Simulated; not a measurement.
Reaction (ligand exchange at the Sn–N bond): `[NH2][Sn]([Cl])([Cl])[Cl]` + `CC(C)(C)N` → `CC(C)(C)[NH][Sn]([Cl])([Cl])[Cl]` + NH₃

Program: an electronic-structure code. Geometries: PBE0-D4/def2-TZVP. ΔE: electronic, gas phase. CCSD(T)/CBS is the MP2 limit (def2-TZVPP, def2-QZVPP) plus CCSD(T) − MP2 in def2-TZVPP, frozen cores. This one scheme is used for every species. Functionals use def2-TZVPP. B3LYP here is the variant with VWN-RPA as its local correlation; programs differ in this. def2 core potentials past Kr. For Sn outer-core shells are correlated without core-valence functions, which leaves a few kJ/mol of doubt a bond. Each species was taken in one conformer, which may not be the lowest.

Task: Is it downhill or uphill in electronic energy at CCSD(T)/CBS, and by how much? (Estimate.)

Result: Computed: Downhill: ΔE = -3.7 kcal/mol.

Task: What do these levels give: revPBE-D4, BLYP-D4, ωB97X-V, PBE-QIDH, PBE0, B3LYP, LC-ωPBE, HF/def2-SVP, CCSD/def2-SVP, MP2/def2-TZVPP, MP2/CBS(def2), CCSD/CBS(def2)? (An estimate is asked.)

Result: the program gave: revPBE-D4 -2.7, BLYP-D4 -3.1, ωB97X-V -2.0, PBE-QIDH -1.7, PBE0 0.5, B3LYP 1.7, LC-ωPBE 0.3, HF/def2-SVP 1.0, CCSD/def2-SVP -3.1, MP2/def2-TZVPP -4.3, MP2/CBS(def2) -4.8, CCSD/CBS(def2) -2.6 kcal/mol.

Largest T1 diagnostic among the species: 0.011.

In def2-TZVPP, CCSD(T) changes the Hartree–Fock value by −6.2 kcal/mol (the triples alone add −1.1 kcal/mol) and MP2 changes it by −7.3 kcal/mol. The D4 term adds −4.4 kcal/mol with B3LYP and −2.7 kcal/mol with PBE0; it sums over pairs of atoms, weighted by their polarisabilities, and B3LYP, whose exchange is more repulsive, gets the larger term. Leaving LDA and LC-ωPBE aside and taking each functional with its dispersion term where it has one, the values, not all of them listed here, spread over 2.6 kcal/mol, from BLYP-D4 to B2PLYP. LDA lies −2.9 kcal/mol from PBE without D4.

Wall times of runs on species here (4 to 19 atoms): revPBE-D4/def2-TZVPP single point (4 runs), 0.56 to 5.5 s each on 2 to 6 threads, plus one NVIDIA H100 GPU for one of the runs; CCSD(T)/def2-SVP single point (4 runs), 0.51 to 23 s each on 2 to 6 threads, plus one NVIDIA H100 GPU for one of the runs; CCSD(T)/def2-QZVPP single point, 10 s on 2 threads; PBE0-D4/def2-TZVP vibrational analysis (3 runs), 7.5 s to 8.9 min each on 2 to 4 threads. The processor was AMD EPYC 7R13 (where recorded). Some hosts and some GPUs were shared, and the program was a development build.
